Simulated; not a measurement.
`[SiH3][SiH2][NH][GeH3]`. Charge 0, multiplicity 1.

Cartesian coordinates in Å:
```
Si -2.078 0.893 -1.235
Si 0.069 0.005 -0.932
N 0.552 0.171 0.714
Ge 1.689 -0.935 1.649
H -3.095 0.103 -0.489
H -2.449 0.910 -2.677
H -2.119 2.295 -0.729
H 0.084 -1.450 -1.247
H 0.990 0.664 -1.909
H 0.399 1.069 1.147
H 3.163 -0.511 1.487
H 1.305 -0.866 3.137
H 1.490 -2.347 1.084
```

List the harmonic frequencies (cm⁻¹, unscaled) at PBE0-D4/def2-TZVP. (Estimate.)

Computed: 32, 46, 87, 126, 166, 332, 357, 416, 495, 560, 590, 626, 662, 767, 808, 849, 867, 888, 893, 934, 935, 948, 958, 1192, 2126, 2155, 2160, 2176, 2201, 2206, 2216, 2222, 3617.

Is this a minimum?

Yes, all 33 modes are real.

Give the ideal-gas thermochemistry at 298.15 K and 1 bar (rigid rotor, harmonic oscillator; point group C1, symmetry number 1).

Zero-point energy 213.0 kJ/mol; H(298) − E = 239.4 kJ/mol; entropy 404.0 J/(mol·K), of which translation 171.5, rotation 118.9, vibration 113.6; G(298) − E = 118.9 kJ/mol. Modes under 100 cm⁻¹ are hindered rotations or soft bends, so the harmonic entropy is rough.

Wall times of runs on this molecule (13 atoms): PBE0-D4/def2-TZVP relaxation, 16 s; PBE0-D4/def2-TZVP vibrational analysis, 79 s. They ran on 4 threads of AMD EPYC 9R45. The hosts were shared with other jobs. The program was a development build.
